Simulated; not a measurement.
Basis sets compared for cis-Zr(py)2Cl4 (C10H10Cl4N2Zr). Charge 0, multiplicity 1. Geometry PBE-D4/def2-SVP. The program on 2 threads of AMD EPYC 7R13 on a shared host and a share (18 GiB) of an NVIDIA H100 80GB HBM3; times are rough, and most runs start from earlier orbitals.

```xyz
27

C     1.5305    0.8430    0.3599
C     2.5538    0.7940    1.3132
C     2.3796    1.4714    2.5277
C     1.1811    2.1654    2.7435
C     0.2016    2.1508    1.7446
C    -1.0029   -1.4962    0.0762
C    -0.8094   -2.8821    0.0895
C    -0.6113   -3.5490   -1.1271
C    -0.6072   -2.7987   -2.3110
C    -0.7933   -1.4140   -2.2351
Cl   -3.0683    1.2290   -2.7646
Cl   -1.4147    4.0055   -0.7798
Cl    0.4899    1.5820   -2.6410
Cl   -2.7862    1.1243    0.8271
N     0.3709    1.5021    0.5708
N    -0.9898   -0.7704   -1.0626
Zr   -1.4081    1.6499   -1.1135
H     1.6371    0.3627   -0.6246
H     3.4762    0.2381    1.0926
H     3.1692    1.4622    3.2945
H     0.9958    2.7162    3.6765
H    -0.7612    2.6663    1.8770
H    -1.2027   -0.9333    1.0007
H    -0.8257   -3.4240    1.0458
H    -0.4659   -4.6397   -1.1529
H    -0.4602   -3.2729   -3.2917
H    -0.7789   -0.7826   -3.1359
```

In the def2 sets Zr takes a core potential; there is no spin–orbit coupling. Single mean-field runs in def2-TZVP are fitted with def2-universal-jkfit. The restricted singlet is unstable towards broken spin symmetry in Hartree–Fock (as tested in another run); at PBE-D4/def2-SVP, PBE-D4/def2-TZVP, PBE0-D4/def2-SVP, PBE0-D4/def2-TZVP this wasn't settled. No other spin state of charge 0 was run.

Binding counts from free atoms (C triplet, Cl doublet, N quartet, Zr triplet, H doublet) in the same basis, without a counterpoise term.

```json
{"level": "PBE-D4/def2-SVP", "functions": "321", "energy (Eh)": "-2382.5589", "HOMO (eV)": "-6.50", "LUMO (eV)": "-3.06", "binding per atom (eV)": "–", "wall time": "3.4 s"}
{"level": "PBE0-D4/def2-SVP", "functions": "321", "energy (Eh)": "-2382.7210", "HOMO (eV)": "-7.89", "LUMO (eV)": "-2.29", "binding per atom (eV)": "4.97", "wall time": "3.8 s"}
```

(1) Estimate the rows for PBE-D4/def2-TZVP (with forces), PBE0-D4/def2-TZVP.

## Answers

(1) 
```
                         level  functions  energy (Eh)  HOMO (eV)  LUMO (eV)  binding per atom (eV)  wall time
PBE-D4/def2-TZVP (with forces)        620   -2383.7188      -6.67      -3.16                      –        5 s
             PBE0-D4/def2-TZVP        620   -2383.8686      -8.01      -2.36                   4.88      4.5 s
```
